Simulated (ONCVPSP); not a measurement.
**PBE ONCV dataset for Pm (Z = 61), fully relativistic all-electron reference.**

promethium, optimised norm-conserving Vanderbilt (ONCV), made with ONCVPSP 4.0.1 (PBE, fully relativistic). Core [Kr], reference 4d10 4f5 5s2 5p6 6s2. Waves: 5s+6s: rc 2.75 bohr, ncon 4, nbas 9, qcut 3.7 1/bohr, 2 projectors; 5p: rc 1.70 bohr, ncon 3, nbas 6, qcut 3.9 1/bohr, 2 projectors, debl 3.3 Ha; 4d: rc 1.05 bohr, ncon 4, nbas 8, qcut 13.8 1/bohr, 3 projectors, debl 0.7 Ha; 4f: rc 0.90 bohr, ncon 4, nbas 9, qcut 21.7 1/bohr, 2 projectors, debl 0.9 Ha. Local part: polynomial inside 0.75 bohr (lpopt 5, dvloc0 0 Ha). Core correction: polynomial model core, fcfact 0.25.

Open shells are filled in proportion to 2j + 1.

In the d channel the program set the typed energies aside and used -4.440, 0.250, 0.950 Ha (j = l + 1/2; the other j can differ).

All-electron outer shells of the reference configuration (PBE, scalar-relativistic, ld1.x):

```csv
shell,level (eV),outermost node (bohr),outermost maximum (bohr)
4d,-122.76,0.29,0.60
5s,-41.87,0.70,1.29
5p,-22.67,0.75,1.46
6s,-3.54,1.74,3.72
4f,-2.15,–,0.64
```

Calculated quality:

| Quantity | Value |
| --- | --- |
| Cutoffs needed | 175 Ha and 430 Ha (the cutoffs (Ha) at which the residual kinetic energy of the hardest occupied pseudo-wave falls to 1 and 0.1 mHa per electron) |
| Ghost test | ghosts flagged at negative energy: s at -426.8 eV, p3/2 at -141.7 eV, p1/2 at -118.2 eV; GHOST(+) flagged for s at 48.2 eV, d5/2 at 583.2 eV; a true bound ghost makes a file unfit for plane-wave use |
| Configuration tests | tests left out (the all-electron energies of this program are off by 10 to 40 meV for near-neutral 4f atoms) |
| rms error of d²Exc/dni dnj | 7.05 mHa without and 3.75 mHa with the model core |

Generation and tests took about 8.8 s on one core of a shared server CPU.
